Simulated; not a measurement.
```yaml
crystal:
  periodic: [false, false, false]
  atoms:
    - {symbol: Cu, position_ang: [0.135340, -0.294925, -0.847808]}
    - {symbol: P, position_ang: [0.147102, 0.032587, 1.399746]}
    - {symbol: H, position_ang: [-0.813448, -0.824397, 1.849049]}
    - {symbol: H, position_ang: [-0.285054, 1.247722, 2.149607]}
    - {symbol: H, position_ang: [1.230815, -0.330641, 2.109658]}
    - {symbol: C, position_ang: [0.160295, 0.166413, -2.696478]}
    - {symbol: N, position_ang: [0.073746, 0.158840, -4.128321]}
basis:
  gaussian: {orbitals: def2-SVP}
hamiltonian: {xc: {name: HF}}
correlation: {active_space: {window: {electrons: 2, orbitals: 1}}}
scf: {omitted_lower_state_checks: [starts]}
output: {forces: true}
```

```sh
$ dft run in.yaml --threads 4 --pin off --events-out ev --progress --plain --max-ram 3916MiB
```

Output, abridged:

```
Functional definition: HF
949 factors; integrals over basis functions are off by at most 1.2e-3 eV
mean field evaluation 1: about -56407.8446 eV, gradient 5.4e1 eV
mean field evaluation 2: about -56408.0192 eV, gradient 5.4e1 eV
mean field evaluation 4: about -56414.2464 eV, gradient 4.0e0 eV
mean field evaluation 8: about -56414.3703 eV, gradient 5.8e-1 eV
mean field -56414.37150291 eV, -2073.1899136977 hartree, gradient 2.5e-6 eV, S^2 0.000000; 0 other end points of the search recorded, 0 dependent functions left out
reference -56414.37150291 eV, -2073.1899136977 hartree; 30, 30 occupied and 62, 62 virtual orbitals, 949 factors
state -56414.37150291 eV, -2073.1899136977 hartree
Total energy: -56414.37150291 eV, -2073.1899136977 hartree
Atom 0 at     0.135340    -0.294925    -0.847808 Å, force     0.160759     0.361807     0.105532 eV/Å
Atom 1 at     0.147102     0.032587     1.399746 Å, force    -1.293086     2.283369     0.314953 eV/Å
Atom 2 at    -0.813448    -0.824397     1.849049 Å, force    -0.596027    -0.749193     0.750603 eV/Å
Atom 3 at    -0.285054     1.247722     2.149607 Å, force     0.629724    -1.390504    -1.087845 eV/Å
Atom 4 at     1.230815    -0.330641     2.109658 Å, force     1.142425    -0.466224     0.980958 eV/Å
Atom 5 at     0.160295     0.166413    -2.696478 Å, force    -1.174486    -0.230775   -19.347208 eV/Å
Atom 6 at     0.073746     0.158840    -4.128321 Å, force     1.130689     0.191519    18.283007 eV/Å
Dipole moment:     0.005046    -0.269652     2.454893 e Å
Checks for a lower state left out: starts
```

Hardware: 4 threads of Arm Neoverse V1 on a shared host. Wall time 1.2 s.
